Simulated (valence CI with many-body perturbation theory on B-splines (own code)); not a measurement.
Questions on Sg LXXXIV

Method: relativistic CI+MBPT: five valence electrons over a frozen Dirac-Fock core [Ar], a basis of 7 s, 7 p, 8 d, 6 f, 4 g, 1 h functions for each j, with the one-electron correlation potential Σ1 (screened to all orders), the two-electron term Σ2, the three-electron term Σ3, Breit, model QED; selected single and double excitations, second order for the rest (own B-spline code, finite nucleus).

No measured spectrum was set against this ion. As an estimate, large intervals hold to a few tenths of a per cent, small ones and those within an open d or f shell to about a per cent. The list stops below the first excitations out of the core. Only levels of the ground parity were solved; by the run's estimate the other parity begins above the list, which can be wrong where configurations are misplaced.

Levels are named by their leading jj configuration (3d3/2^4 stands for four electrons in 3d with j = 3/2), which in mixed levels can hold well under half, so a name can repeat and another be missing.

Rates and lifetimes use the calculated energies. Strong lines usually hold to 10 to 20 %, long lifetimes can be off by a factor of two.

(1) What is the ground level?

(2) How well does LS coupling describe the low levels?

(3) What is the ionisation energy?

Results:

(1) (3d3/2^4 3d5/2) J=5/2, composition 29 % 3d5 2D + 21 % 3d5 2F + 21 % 3d5 4P, g = 1.194.

(2) Among the lowest 8 levels the leading LS term, summed over configurations, holds 36 % on average. For single configurations the figures are 36 % in LS and 100 % in jj coupling. Terms mix most in the J = 5/2 level at 365.93 eV, where the leading one holds 27 %.

(3) 11709 eV; NIST lists 11710 ± 190 eV (theoretical).

Timing: the calculation behind this took 75 s (wall time) on one thread of Arm Neoverse V1. The host was shared, so the time is rough.
